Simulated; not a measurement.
Series SnH3X: binding per atom (eV) at several levels, gas phase, relaxed structures. Core potentials for I, Sn in the def2 sets, no spin–orbit coupling. Binding counts from free atoms in the multiplicity of their measured ground term, without zero-point energy. A dash marks a value that wasn't run or was left out as unsound. The structures are stationary points that may keep the symmetry of their start. Correlated methods freeze inner cores and use unrestricted references for open shells.

```tsv
species	state	geometry	LDA (SPW92)/def2-TZVP	PBE-D4/def2-SVP	PBE-D4/def2-TZVP	r2SCAN-D4/def2-TZVP	PBE0-D4/def2-TZVP	MP2/def2-TZVP
SnIH3 (SnH3I)	singlet	PBE-D4/def2-TZVP	2.48	2.14	2.16	2.19	2.16	2.04
SnFH3 (SnH3F)	singlet	B3LYP-D4/def2-TZVP	2.96	2.54	2.58	2.58	2.53	2.46
SnClH3 (SnH3Cl)	singlet	PBE0-D4/def2-TZVP	2.68	2.32	2.35	2.38	2.34	2.23
SnBrH3 (SnH3Br)	singlet	r2SCAN-D4/def2-TZVP	2.59	2.24	2.26	2.30	2.26	2.14
Sn(CN)H3 (CH3NSn)	singlet	PBE-D4/def2-TZVP	3.87	3.43	3.44	3.33	3.33	3.27
Sn(SH)H3 (SnH4S)	singlet	PBE-D4/def2-TZVP	–	2.43	2.45	2.47	2.44	2.29
Sn(CCH)H3 (C2H4Sn)	singlet	PBE0-D4/def2-TZVP	3.91	3.47	3.48	3.42	3.42	3.34
Sn(NCS)H3 (CH3NSSn)	singlet	PBE0-D4/def2-SVP	3.97	3.48	3.48	3.37	3.36	3.27
Sn(SiH3)H3 (SiSnH6)	singlet	PBE-D4/def2-TZVP	2.85	2.51	2.53	2.57	2.54	2.39
SnMeH3 (CH6Sn)	singlet	PBE-D4/def2-TZVP	–	3.01	3.02	3.03	3.01	2.87
```

Estimate the rows for Sn(OH)H3 (SnOH4) (singlet, PBE0-D4/def2-TZVP geometry); Sn(NH2)H3 (SnNH5) (singlet, r2SCAN-D4/def2-TZVP geometry); Sn(NCO)H3 (CH3NOSn) (singlet, r2SCAN-D4/def2-SVP geometry); Sn(CF3)H3 (CH3F3Sn) (singlet, PBE0-D4/def2-SVP geometry).


| species | state | geometry | LDA (SPW92)/def2-TZVP | PBE-D4/def2-SVP | PBE-D4/def2-TZVP | r2SCAN-D4/def2-TZVP | PBE0-D4/def2-TZVP | MP2/def2-TZVP |
| --- | --- | --- | --- | --- | --- | --- | --- | --- |
| Sn(OH)H3 (SnOH4) | singlet | PBE0-D4/def2-TZVP | – | 2.69 | 2.73 | 2.73 | 2.68 | 2.60 |
| Sn(NH2)H3 (SnNH5) | singlet | r2SCAN-D4/def2-TZVP | 3.10 | 2.69 | 2.72 | 2.70 | 2.68 | 2.54 |
| Sn(NCO)H3 (CH3NOSn) | singlet | r2SCAN-D4/def2-SVP | 4.35 | 3.84 | 3.82 | 3.68 | 3.67 | 3.60 |
| Sn(CF3)H3 (CH3F3Sn) | singlet | PBE0-D4/def2-SVP | – | 3.39 | 3.33 | 3.24 | 3.21 | – |

Cost: 169 timed runs behind this (inputs of 5 to 8 atoms) needed 0.25 s to 3.3 min of wall time each (median 2.5 s), on 2 to 4 threads of various AMD EPYC, Arm Neoverse and Intel Xeon processors. For example: PBE-D4/def2-SVP single point (14 runs, 5 to 8 atoms), 0.25 to 3.5 s each on 2 to 4 threads; PBE-D4/def2-TZVP relaxation (5 runs, 5 to 8 atoms), 2 to 3.2 s each on 4 threads; PBE0-D4/def2-TZVP relaxation (3 runs, 5 to 7 atoms), 2.8 to 21 s each on 4 threads; r2SCAN-D4/def2-SVP relaxation (7 atoms), 32 s on 2 threads. The times give a sense of scale, and aren't a controlled comparison. The hosts were shared, and the program was a development build.
